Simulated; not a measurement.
trans-FeCl2(NCMe)4 (C₈H₁₂Cl₂FeN₄). Total charge 0; quintet. Geometry PBE-D4/def2-SVP.

| atom | x (Å) | y (Å) | z (Å) |
| --- | --- | --- | --- |
| C1 | 1.824 | 2.168 | 1.707 |
| C2 | 2.611 | 3.113 | 2.484 |
| C3 | -1.824 | -2.163 | -1.707 |
| C4 | -2.626 | -3.115 | -2.457 |
| C5 | -2.566 | 2.078 | 0.084 |
| C6 | -3.706 | 2.979 | 0.123 |
| C7 | 2.577 | -2.074 | -0.102 |
| C8 | 3.710 | -2.985 | -0.131 |
| Cl9 | -0.691 | -0.953 | 1.991 |
| Cl10 | 0.708 | 0.966 | -2.018 |
| Fe11 | 0.009 | 0.006 | -0.014 |
| N12 | 1.192 | 1.410 | 1.083 |
| N13 | -1.177 | -1.399 | -1.104 |
| N14 | -1.651 | 1.352 | 0.052 |
| N15 | 1.668 | -1.341 | -0.077 |
| H16 | 2.093 | 3.357 | 3.434 |
| H17 | 2.762 | 4.050 | 1.913 |
| H18 | 3.605 | 2.687 | 2.728 |
| H19 | -2.564 | -4.122 | -1.997 |
| H20 | -2.265 | -3.182 | -3.503 |
| H21 | -3.690 | -2.804 | -2.473 |
| H22 | -4.542 | 2.519 | 0.688 |
| H23 | -4.056 | 3.204 | -0.905 |
| H24 | -3.434 | 3.934 | 0.617 |
| H25 | 3.867 | -3.435 | 0.870 |
| H26 | 4.633 | -2.447 | -0.426 |
| H27 | 3.534 | -3.803 | -0.859 |

Single mean-field runs in def2-TZVP are fitted with def2-universal-jkfit. Another isomer (quintet) lies 0.72 eV lower at PBE0-D4/def2-TZVP; other spin states weren't run for this one.

Problem. Estimate the α-spin orbital energies around the gap (eV) with LDA (SPW92)/def2-TZVP, PBE-D4/def2-SVP, PBE-D4/def2-TZVP, r2SCAN-D4/def2-TZVP, PBE0-D4/def2-TZVP.

Solution. 
```json
{"orbital": "HOMO−9", "LDA (SPW92)/def2-TZVP": "-6.36", "PBE-D4/def2-SVP": "-5.90", "PBE-D4/def2-TZVP": "-6.26", "r2SCAN-D4/def2-TZVP": "-6.89", "PBE0-D4/def2-TZVP": "-8.62"}
{"orbital": "HOMO−8", "LDA (SPW92)/def2-TZVP": "-6.36", "PBE-D4/def2-SVP": "-5.90", "PBE-D4/def2-TZVP": "-6.26", "r2SCAN-D4/def2-TZVP": "-6.89", "PBE0-D4/def2-TZVP": "-8.62"}
{"orbital": "HOMO−7", "LDA (SPW92)/def2-TZVP": "-5.87", "PBE-D4/def2-SVP": "-5.23", "PBE-D4/def2-TZVP": "-5.67", "r2SCAN-D4/def2-TZVP": "-5.89", "PBE0-D4/def2-TZVP": "-7.16"}
{"orbital": "HOMO−6", "LDA (SPW92)/def2-TZVP": "-5.16", "PBE-D4/def2-SVP": "-4.59", "PBE-D4/def2-TZVP": "-4.91", "r2SCAN-D4/def2-TZVP": "-5.44", "PBE0-D4/def2-TZVP": "-6.78"}
{"orbital": "HOMO−5", "LDA (SPW92)/def2-TZVP": "-5.09", "PBE-D4/def2-SVP": "-4.37", "PBE-D4/def2-TZVP": "-4.89", "r2SCAN-D4/def2-TZVP": "-5.10", "PBE0-D4/def2-TZVP": "-6.56"}
{"orbital": "HOMO−4", "LDA (SPW92)/def2-TZVP": "-5.09", "PBE-D4/def2-SVP": "-4.37", "PBE-D4/def2-TZVP": "-4.89", "r2SCAN-D4/def2-TZVP": "-5.10", "PBE0-D4/def2-TZVP": "-5.96"}
{"orbital": "HOMO−3", "LDA (SPW92)/def2-TZVP": "-4.68", "PBE-D4/def2-SVP": "-4.02", "PBE-D4/def2-TZVP": "-4.52", "r2SCAN-D4/def2-TZVP": "-4.81", "PBE0-D4/def2-TZVP": "-5.96"}
{"orbital": "HOMO−2", "LDA (SPW92)/def2-TZVP": "-4.68", "PBE-D4/def2-SVP": "-4.02", "PBE-D4/def2-TZVP": "-4.52", "r2SCAN-D4/def2-TZVP": "-4.81", "PBE0-D4/def2-TZVP": "-5.76"}
{"orbital": "HOMO−1", "LDA (SPW92)/def2-TZVP": "-4.03", "PBE-D4/def2-SVP": "-3.75", "PBE-D4/def2-TZVP": "-4.05", "r2SCAN-D4/def2-TZVP": "-4.80", "PBE0-D4/def2-TZVP": "-5.76"}
{"orbital": "HOMO", "LDA (SPW92)/def2-TZVP": "-3.49", "PBE-D4/def2-SVP": "-3.00", "PBE-D4/def2-TZVP": "-3.40", "r2SCAN-D4/def2-TZVP": "-3.88", "PBE0-D4/def2-TZVP": "-5.12"}
{"orbital": "LUMO", "LDA (SPW92)/def2-TZVP": "-0.70", "PBE-D4/def2-SVP": "-0.32", "PBE-D4/def2-TZVP": "-0.51", "r2SCAN-D4/def2-TZVP": "-0.31", "PBE0-D4/def2-TZVP": "0.44"}
{"orbital": "LUMO+1", "LDA (SPW92)/def2-TZVP": "-0.66", "PBE-D4/def2-SVP": "-0.29", "PBE-D4/def2-TZVP": "-0.47", "r2SCAN-D4/def2-TZVP": "-0.23", "PBE0-D4/def2-TZVP": "0.56"}
{"orbital": "LUMO+2", "LDA (SPW92)/def2-TZVP": "-0.62", "PBE-D4/def2-SVP": "-0.26", "PBE-D4/def2-TZVP": "-0.43", "r2SCAN-D4/def2-TZVP": "-0.18", "PBE0-D4/def2-TZVP": "0.59"}
{"orbital": "LUMO+3", "LDA (SPW92)/def2-TZVP": "-0.61", "PBE-D4/def2-SVP": "-0.25", "PBE-D4/def2-TZVP": "-0.42", "r2SCAN-D4/def2-TZVP": "-0.18", "PBE0-D4/def2-TZVP": "0.59"}
{"orbital": "LUMO+4", "LDA (SPW92)/def2-TZVP": "-0.46", "PBE-D4/def2-SVP": "-0.11", "PBE-D4/def2-TZVP": "-0.28", "r2SCAN-D4/def2-TZVP": "-0.03", "PBE0-D4/def2-TZVP": "0.70"}
{"orbital": "LUMO+5", "LDA (SPW92)/def2-TZVP": "-0.45", "PBE-D4/def2-SVP": "-0.09", "PBE-D4/def2-TZVP": "-0.26", "r2SCAN-D4/def2-TZVP": "-0.03", "PBE0-D4/def2-TZVP": "0.77"}
{"orbital": "β HOMO", "LDA (SPW92)/def2-TZVP": "-3.09", "PBE-D4/def2-SVP": "-2.69", "PBE-D4/def2-TZVP": "-3.04", "r2SCAN-D4/def2-TZVP": "-3.10", "PBE0-D4/def2-TZVP": "-4.60"}
{"orbital": "β LUMO", "LDA (SPW92)/def2-TZVP": "-2.53", "PBE-D4/def2-SVP": "-1.69", "PBE-D4/def2-TZVP": "-2.12", "r2SCAN-D4/def2-TZVP": "-1.57", "PBE0-D4/def2-TZVP": "-0.10"}
```

Cost: 5 timed runs behind this (inputs of 27 atoms) took 2.8 to 4.9 s of wall time each (median 4 s), on one NVIDIA H100 GPU, with 2 threads of AMD EPYC 7R13. Of these: PBE-D4/def2-SVP single point, 2.8 s; PBE0-D4/def2-TZVP single point, 4 s; PBE-D4/def2-TZVP single point, 4.3 s; r2SCAN-D4/def2-TZVP single point, 4.9 s. Launch command: `dft run in.yaml --threads 2 --pin off --events-out ev --progress --plain --max-ram 22528MiB --backend cuda --devices 0, --max-vram 18GiB`. Each time covers all that its run computed. The hosts and some GPUs were shared, and the program was a development build.
